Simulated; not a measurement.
Species: Fr2+. Configuration: [Hg] 6p5 (the NIST ground configuration).

Calculated with a radial shooting solver on a logarithmic mesh with Libxc functionals: scalar-relativistic Kohn-Sham, Slater X-alpha with alpha = 0.967, spin-polarised, spherical densities, point nucleus; open shells are filled with parallel spins first (spin-orbit coupling, left out, can overturn this in heavy ions).

Energy parts (hartree):
| part | energy |
|---|---|
| total | -24420.8319 |
| kinetic | 28139.2047 |
| electron-nucleus | -61183.5366 |
| Hartree | 9216.5510 |
| exchange | -593.0511 |

Orbitals (lengths in bohr, moments of r in powers of bohr; <r^-3> diverges for s and p1/2):
orbital  occ.  eigenvalue (hartree)  <r^-3>
1s up       1             -3740.812       -
1s down     1             -3740.810       -
2s up       1             -687.4102       -
2s down     1             -687.4094       -
2p up       3             -581.7443   37920
2p down     3             -581.7431   37920
3s up       1             -170.8624       -
3s down     1             -170.8614       -
3p up       3             -141.0416    9033
3p down     3             -141.0404    9033
3d up       5             -113.0138    1054
3d down     5             -113.0128    1054
4s up       1             -42.24724       -
4s down     1             -42.24561       -
4p up       3             -32.45061    2314
4p down     3             -32.44882    2314
4d up       5             -21.85397   243.3
4d down     5             -21.85202   243.3
4f up       7             -10.32353   52.88
4f down     7             -10.32148   52.89
5s up       1              -9.16004       -
5s down     1              -9.15554       -
5p up       3              -6.23173   503.9
5p down     3              -6.22640   504.3
5d up       5              -3.00185   40.55
5d down     5              -2.99154   40.77
6s up       1              -1.78843       -
6s down     1              -1.74850       -
6p up       3              -1.12363   75.82
6p down     2              -1.07893   76.06

The highest occupied level is 6p down at -29.359 eV. Summed over all electrons, <r^2> = 53.68 bohr^2, which gives a Langevin (diamagnetic) susceptibility term of -42.5 x 10^-6 cm^3/mol. The density falls to 0.001 e/bohr^3 at r = 3.83 bohr. Spin moment in Bohr magnetons: 1. For comparison, the ionisation energy in NIST's Atomic Spectra Database is 34 eV (semi-empirical). In exact Kohn-Sham theory the highest level is minus the ionisation energy, but local and semilocal functionals leave it too shallow, through self-interaction and a potential that decays too fast; potentials with the right tail come closer.

Time and hardware: the run behind this took 0.31 s on one thread (processor not recorded).
